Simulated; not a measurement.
Consider the redistribution: `C[Si](F)(F)[GeH3]` + `[F][GeH]([F])[Cl]` → `[F][GeH]([Cl])[GeH3]` + `C[Si](F)(F)F`.

Gas-phase electronic energies from the program, PBE0-D4/def2-TZVP geometries. CCSD(T)/CBS adds triple-zeta CCSD(T) − MP2 to the extrapolated MP2 energy (def2 sets, frozen cores). DFT in def2-TZVPP. For Ge outer-core shells are correlated without core-valence functions, which leaves a few kJ/mol of doubt a bond. Scalar relativity is left out up to krypton.

| species | r2SCAN energy (Eh) |
| --- | --- |
| `C[Si](F)(F)[GeH3]` | -2608.02548 |
| `[F][GeH]([F])[Cl]` | -2737.59976 |
| `[F][GeH]([Cl])[GeH3]` | -4716.51220 |
| `C[Si](F)(F)F` | -629.15934 |

Problem. Work out ΔE.

Solution. ΔE = (-4716.51220) + (-629.15934) − (-2608.02548) − (-2737.59976) = -0.04630 Eh = -29.1 kcal/mol. CCSD(T)/CBS gives -30.3 kcal/mol.

Largest T1 diagnostic among the species: 0.012.

In def2-TZVPP, CCSD(T) changes the Hartree–Fock value by +1.6 kcal/mol (the triples alone add +0.6 kcal/mol) and MP2 changes it by +1.0 kcal/mol. From PBE to PBE0 (25 % exact exchange), in def2-TZVPP and without D4, ΔE moves by −1.5 kcal/mol.

Wall times of runs on species here (5 to 11 atoms): PBE0-D4/def2-TZVPP single point (4 runs), 1.9 to 5 s each; PBE0-D4/def2-TZVP vibrational analysis (3 runs), 49 s to 2.6 min each. They ran on 2 to 4 threads of AMD EPYC 7R13 (where recorded). Some hosts were shared, and the program was a development build.
